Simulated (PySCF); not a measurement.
## Nuclear quadrupole coupling in `N#Cc1cpc(Cl)cp1`

C5H2ClNP2.
Bonds: N1–C2 (triple), C2–C3, C3–C4 (aromatic), C4–P5 (aromatic), P5–C6 (aromatic), C6–Cl7, C6–C8 (aromatic), C8–P9 (aromatic), C3–P9 (aromatic). Hydrogens: H10 on C4; H11 on C8.

Field gradients from the PBE0/pcSseg-1 density (PySCF, non-relativistic), principal values in atomic units, ordered |Vxx| ≤ |Vyy| ≤ |Vzz|:

```csv
atom,Vxx,Vyy,Vzz
N1,0.4518,0.4925,-0.9444
Cl7,-1.7231,-2.2281,3.9512
```

Question: Find the asymmetry η = (Vxx − Vyy)/Vzz and the couplings χ = eQV/h (234.96 MHz × Q in barn × V in au), with Q(14N) = 0.02044 b, Q(35Cl) = −0.0817 b.

Answer: 
```
atom       environment  nucleus     η  χzz (MHz)  χxx (MHz)  χyy (MHz)
  N1  nitrile nitrogen      14N  0.04     -4.535      2.170      2.366
 Cl7     aryl chlorine     35Cl  0.13     -75.85      33.08      42.77
```

The gradient is axial or nearly so (η below 0.05) at N1. 

Question: What is Vzz at N1 in SI units (1 au = 9.71736 × 10²¹ V/m²)?

Answer: -0.9444 au = -9.177 × 10²¹ V/m².

Question: And the gradient at the other heavy atoms, for which no coupling is worked out here?

Answer: 
```
atom                  environment  Vzz (au)     η
  C2               nitrile carbon    -0.364  0.02
  C3  substituted aromatic carbon    -0.221  0.76
  C4           aromatic CH carbon     0.365  0.18
  P5     phosphorus bonded to 2 C    -1.279  0.20
  C6         aromatic C–Cl carbon    -0.412  0.19
  C8           aromatic CH carbon     0.313  0.18
  P9     phosphorus bonded to 2 C    -1.358  0.39
```

Isolated species at its PBE0-D3(BJ)/def2-SVP geometry, gas phase. With so small a basis the couplings can be 20 % off.

Time and hardware: the PBE0/pcSseg-1 NMR shielding run behind this (11 atoms in its input) took 20 s of wall time on one thread of AMD EPYC 9R14, with a peak memory of 0.85 GiB. The host was shared, so the time is rough.
